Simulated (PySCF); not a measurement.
## Structure and isotropic susceptibility

Theory: GIAO B3LYP/pcSseg-1 magnetisability, rotational g tensor and spin-rotation constants, non-relativistic, gas phase in PySCF. Geometry: GFN2-xTB.

Each molecule in one low-energy conformer.

(1) How does the isotropic susceptibility change along this series?
- C=CCC(=O)OC=O (CH2 replaced by C=O)
- C=CCCC(=O)OC (CH2 inserted into a C-C bond)
- C=CCC(=O)OCCC (H on C replaced by C2H5)
- C=CCC(=O)OCC (H on C replaced by CH3)
- C=COCC(=O)OC (O inserted into a C-C bond)
- C=C[C@@H](C)C(=O)OC (H on C replaced by CH3)

Answers

(1) 
```tsv
molecule	χ, cgs (10⁻⁶ cm³/mol)	magnetisability anisotropy (10⁻³⁰ J/T²)
C=CCC(=O)OC=O	-53.5	257
C=CCCC(=O)OC	-69.3	179
C=CCC(=O)OCCC	-80.9	298
C=CCC(=O)OCC	-69.2	240
C=COCC(=O)OC	-65.1	291
C=C[C@@H](C)C(=O)OC	-70.2	308
```
The isotropic susceptibility is lowest for C=CCC(=O)OCCC and highest for C=CCC(=O)OC=O.

Time and hardware: 6 timed runs behind this (inputs of 14 to 21 atoms) needed 17 to 61 s of wall time each (median 24 s), on one thread of Arm Neoverse V2. The hosts were shared, so the times are rough.
